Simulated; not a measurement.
Level of theory: frozen-core CCSD(T)/cc-pVTZ // B3LYP-D3(BJ)/def2-TZVP. The geometry is that of the parent before the electron was removed.

Input:
```yaml
crystal:
  periodic: [false, false, false]
  atoms:
    - { symbol: C, position_ang: [-1.270615, -0.178033, 0.236787] }
    - { symbol: C, position_ang: [-0.084156, -0.011791, 0.148653] }
    - { symbol: C, position_ang: [1.267408, 0.177581, 0.04825] }
    - { symbol: N, position_ang: [2.4083, 0.337448, -0.036503] }
    - { symbol: H, position_ang: [-2.320935, -0.325203, 0.314805] }
basis:
  gaussian: { orbitals: cc-pVTZ }
correlation:
  method: ccsd_t
total_charge: 1
magnetization:
  spin_polarized: true
  initial_magnetization: 1
```

Output:

```
WARN dft: RAYON_NUM_THREADS=2 ignored (pool sized by the plan → 2); use --threads N
Functional definition: HF
790 factors; integrals over basis functions are off by at most 1.3e-3 eV
mean field evaluation 1: about -4574.0541 eV, gradient 2.5e1 eV
mean field evaluation 2: about -4574.0600 eV, gradient 2.5e1 eV
mean field evaluation 4: about -4577.4425 eV, gradient 4.2e0 eV
mean field evaluation 8: about -4577.7049 eV, gradient 5.4e-1 eV
mean field evaluation 16: about -4577.7391 eV, gradient 1.7e-1 eV
mean field evaluation 32: about -4577.7519 eV, gradient 5.8e-4 eV
mean field evaluation 64: about -4577.7519 eV, gradient 2.1e-2 eV
mean field evaluation 96: about -4577.5752 eV, gradient 9.5e-1 eV
mean field evaluation 128: about -4577.7519 eV, gradient 1.4e-2 eV
mean field evaluation 160: about -4576.2264 eV, gradient 9.0e-3 eV
mean field evaluation 192: about -4577.7440 eV, gradient 3.1e-1 eV
mean field evaluation 224: about -4574.2247 eV, gradient 3.8e-1 eV
mean field evaluation 256: about -4572.9568 eV, gradient 4.6e-1 eV
mean field evaluation 288: about -4577.7425 eV, gradient 1.5e-1 eV
mean field evaluation 320: about -4572.9380 eV, gradient 6.7e-2 eV
mean field evaluation 352: about -4575.8609 eV, gradient 1.3e0 eV
mean field evaluation 384: about -4573.1583 eV, gradient 1.8e1 eV
mean field evaluation 416: about -4571.2046 eV, gradient 1.3e-3 eV
mean field -4577.75188642 eV, -168.2292789142 hartree, gradient 1.1e-9 eV, S^2 1.052051; 9 other end points of the search recorded, 0 dependent functions left out
determinant -4577.75188642 eV, -168.2292789142 hartree, with singles and doubles -4593.78215774 eV, -168.8183805197 hartree
determinant -4576.22635927 eV, -168.1732168256 hartree, with singles and doubles -4591.90264442 eV, -168.7493096792 hartree
4 core orbitals not correlated
reference -4577.75188642 eV, -168.2292789142 hartree; 9, 8 occupied and 121, 122 virtual orbitals, 790 factors
second order -14.84541732 eV of doubles, -0.00000000 eV of singles
cycle   1  -15.85127350 eV  change    -1.3e0 eV  update   2.7e-2
cycle   2  -15.90717210 eV  change   -5.6e-2 eV  update   6.8e-3
cycle   3  -15.90261919 eV  change    4.6e-3 eV  update   3.4e-3
cycle   4  -15.91059686 eV  change   -8.0e-3 eV  update   1.9e-3
cycle   5  -15.91375535 eV  change   -3.2e-3 eV  update   9.3e-4
cycle   6  -15.91514780 eV  change   -1.4e-3 eV  update   3.5e-4
cycle   7  -15.91573774 eV  change   -5.9e-4 eV  update   1.3e-4
cycle   8  -15.91586568 eV  change   -1.3e-4 eV  update   5.7e-5
cycle   9  -15.91588161 eV  change   -1.6e-5 eV  update   2.5e-5
cycle  10  -15.91586828 eV  change    1.3e-5 eV  update   1.2e-5
cycle  11  -15.91586206 eV  change    6.2e-6 eV  update   5.8e-6
perturbative correction -0.91386831 eV, -0.0335840408 hartree
Total energy: -4594.58161678 eV, -168.8477600974 hartree
```

Cost: very roughly 110 core-seconds.
